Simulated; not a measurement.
Correlation energies from several functionals, in hartree. Species: Au [Xe] 4f14 5d10 6s1; Ba2+ [Xe]; Sb [Kr] 4d10 5s2 5p3. All-electron calculation, non-relativistic Kohn-Sham, exchange-only PBE, spin-polarised, spherical densities, point nucleus. Program: a radial shooting solver on a logarithmic mesh with Libxc functionals. Every spin shell is full or empty, so the densities are truly spherical. Functionals are evaluated on that one density, not self-consistently.

[
 {"functional": "PW92", "Au": "-8.2013", "Ba2+": "-5.2960", "Sb": "-4.8310"},
 {"functional": "VWN5", "Au": "-8.2349", "Ba2+": "-5.3186", "Sb": "-4.8525"},
 {"functional": "Chachiyo", "Au": "-8.1104", "Ba2+": "-5.2291", "Sb": "-4.7664"},
 {"functional": "PBE", "Au": "-4.8294", "Ba2+": "-2.9746", "Sb": "-2.6994"},
 {"functional": "PW91", "Au": "-5.1793", "Ba2+": "-3.2135", "Sb": "-2.9164"},
 {"functional": "revTPSS", "Au": "-4.8678", "Ba2+": "-3.0102", "Sb": "-2.7334"},
 {"functional": "SCAN", "Au": "-4.8719", "Ba2+": "-2.9641", "Sb": "-2.6981"},
 {"functional": "B95", "Au": "-5.9779", "Ba2+": "-3.6554", "Sb": "-3.2807"},
 {"functional": "Tao-Mo", "Au": "-4.7206", "Ba2+": "-2.8777", "Sb": "-2.6061"}
]

Run times: 3 timed runs behind this needed 0.15 to 0.21 s of wall time each, on one thread (processor not recorded).
